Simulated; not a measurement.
`BB(C)C[SiH3]` + `N[SiH2]F` → `F[SiH2]N[SiH3]` + `BB(C)C`  (ligand exchange at the Si–C bond)

Program: an electronic-structure code. Geometries: PBE0-D4/def2-TZVP. ΔE: electronic, gas phase. CBS: MP2 limit from def2 TZ/QZ plus the TZ coupled-cluster correction, frozen cores. This one scheme is used for every species. DFT in def2-TZVPP. B3LYP here is the variant with VWN-RPA as its local correlation; programs differ in this. Each species was taken in one conformer, which may not be the lowest.

```csv
level,ΔE (kcal/mol),difference from CCSD(T)/CBS
PBE-D4,-7.8,1.9
r2SCAN-D4,-9.4,0.3
PBE0-D4,-8.4,1.3
B3LYP-D4,-10.1,-0.4
ωB97X-V,-9.8,-0.1
ωB97M-V,-9.5,0.2
B2PLYP,-10.6,-0.9
PBE,-8.3,1.4
r2SCAN,-9.6,0.1
PBE0,-8.9,0.8
B3LYP,-10.8,-1.1
HF/def2-TZVPP,-13.4,-3.7
MP2/def2-TZVPP,-9.7,0.0
SCS-MP2/def2-TZVPP,-10.6,-0.9
CCSD/def2-TZVPP,-10.3,-0.6
CCSD(T)/def2-TZVPP,-9.7,0.0
HF/def2-QZVPP,-13.6,-3.9
MP2/def2-QZVPP,-9.7,0.0
SCS-MP2/def2-QZVPP,-10.7,-1.0
HF/CBS(def2),-13.6,-3.9
MP2/CBS(def2),-9.7,0.0
CCSD/CBS(def2),-10.3,-0.6
CCSD(T)/CBS,-9.7,0
```

Largest T1 diagnostic among the species: 0.011.

In def2-TZVPP, CCSD(T) changes the Hartree–Fock value by +3.7 kcal/mol (the triples alone add +0.6 kcal/mol) and MP2 changes it by +3.7 kcal/mol. The D4 term adds +0.7 kcal/mol with B3LYP and +0.5 kcal/mol with PBE0; it sums over pairs of atoms, weighted by their polarisabilities, and B3LYP, whose exchange is more repulsive, gets the larger term.

CCSD(T)/CBS has its own doubt, a few kJ/mol and more with outer-core shells, so smaller differences from it don't rank the levels.

Wall times of runs on species here (7 to 15 atoms): PBE-D4/def2-TZVPP single point (4 runs), 1.5 to 3.2 s each on 2 to 4 threads; CCSD(T)/def2-TZVPP single point (4 runs), 2 s to 5.7 min each on 2 to 4 threads, plus one NVIDIA H100 GPU for one of the runs. They ran on various AMD EPYC and Arm Neoverse processors (where recorded). Some hosts and some GPUs were shared, and the program was a development build.
